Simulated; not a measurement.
[closo-1-(Me)B6H5]2- (CH₈B₆²⁻). Total charge -2; singlet. Geometry r2SCAN-D4/def2-SVPD; atoms count from 1.

```
atom   x (Å)   y (Å)   z (Å)
  B1  -0.325   0.299   0.324
  B2   1.308   0.454  -0.256
  B3   0.001   0.246  -1.387
  B4   1.143  -1.044  -1.131
  B5   0.815  -0.992   0.579
  B6  -0.492  -1.199  -0.551
  C7  -1.294   1.181   1.279
  H8  -2.254   0.670   1.494
  H9  -1.553   2.161   0.829
 H10  -0.830   1.401   2.262
 H11   2.204   1.282  -0.106
 H12  -0.414   0.871  -2.360
 H13   1.874  -1.712  -1.854
 H14   1.216  -1.604   1.566
 H15  -1.401  -2.015  -0.688
```

A multiply charged anion in the gas phase is held together partly by the finite basis. The highest occupied level of the charge -2 singlet lies above zero (up to 3.09 eV). The electron is either unbound and held by the finite basis, or the level is raised by self-interaction error.

Question: Estimate the Mulliken populations from the PBE0/def2-TZVPD orbitals of the program.

Answer: 
```csv
atom,charge (e)
B1,-0.16
B2,-0.25
B3,-0.28
B4,0.17
B5,-0.25
B6,-0.34
C7,-0.67
H8,0.15
H9,0.15
H10,0.16
H11,-0.13
H12,-0.14
H13,-0.13
H14,-0.14
H15,-0.14
```
Mulliken values depend strongly on the basis. With diffuse functions, as here, like atoms can get unlike values, and bond orders can come out too low or too high.

Question: And the Mayer bond orders between heavy atoms (over 0.3)?

Answer: B1–B2 0.70 (1.74 Å); B1–B3 0.64 (1.74 Å); B1–B4 1.10 (2.46 Å); B1–B5 0.66 (1.74 Å); B1–B6 0.62 (1.74 Å); B2–B3 0.67 (1.74 Å); B2–B4 0.47 (1.74 Å); B2–B5 0.62 (1.74 Å); B2–B6 1.27 (2.46 Å); B3–B4 0.55 (1.74 Å); B3–B5 1.26 (2.46 Å); B3–B6 0.75 (1.74 Å); B4–B5 0.51 (1.74 Å); B4–B6 0.59 (1.74 Å); B5–B6 0.73 (1.74 Å); B6–C7 0.34 (3.11 Å).
